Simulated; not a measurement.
Reactions of C₂H₇Sb (`C[CH2][SbH2]`).

Program: an electronic-structure code. Geometries: PBE0-D4/def2-TZVP. ΔE: electronic, gas phase. CCSD(T)/CBS adds triple-zeta CCSD(T) − MP2 to the extrapolated MP2 energy (def2 sets, frozen cores). This one scheme is used for every species. No spin–orbit coupling; open shells (•) take unrestricted orbitals. Elements past krypton have def2 core potentials. For I, Sb, Sn outer-core shells are correlated without core-valence functions, which leaves a few kJ/mol of doubt a bond. One conformer a species, not always the lowest.

**Question.** Order these by ΔE at CCSD(T)/CBS, lowest first. (Best estimate.)
A. `C[CH2][SbH2]` + `O[Si]O` → `CO[Si]O` + `[CH3][SbH2]`
B. `C[CH2][SbH2]` + `C=C([SiH3])[SiH2][SiH3]` → `C[CH2][SbH][SiH3]` + `C=C([SiH3])[SiH3]`
C. `C[CH2][SbH2]` + H₂S → `S[CH2][SbH2]` + CH₄
D. `C[CH2][SbH2]` + `[CH3]`• → `C[CH2][SbH]`• + CH₄
E. `C[CH2][SbH2]` + `[F][SnH3]` → stibine + `C[CH2][SnH2][F]`
F. `C[CH2][SbH2]` + I₂ → `[SbH2][I]` + `CCI`
G. `C[CH2][SbH2]` + `CCC(=O)S` → `O=[C](S)[SbH2]` + `CCCC`
H. `C[CH2][SbH2]` + CH₃OH → `CO[CH2][SbH2]` + CH₄

**Answer.** D (-40.5 kcal/mol), F (-17.5 kcal/mol), B (-7.8 kcal/mol), E (-3.2 kcal/mol), C (+1.2 kcal/mol), G (+5.0 kcal/mol), H (+8.6 kcal/mol), A (+12.5 kcal/mol).

Largest T1 diagnostic: 0.017, for `O=[C](S)[SbH2]`.

Wall times of runs on species here (2 to 15 atoms): PBE0-D4/def2-TZVP relaxation (23 runs), 0.6 to 47 s each on 2 to 4 threads, plus one NVIDIA H100 GPU for one of the runs; PBE0-D4/def2-TZVP vibrational analysis (19 runs), 1.7 s to 3.1 min each on 2 to 4 threads. They ran on various AMD EPYC and Arm Neoverse processors (where recorded). Some hosts and some GPUs were shared with other jobs. The program was a development build.
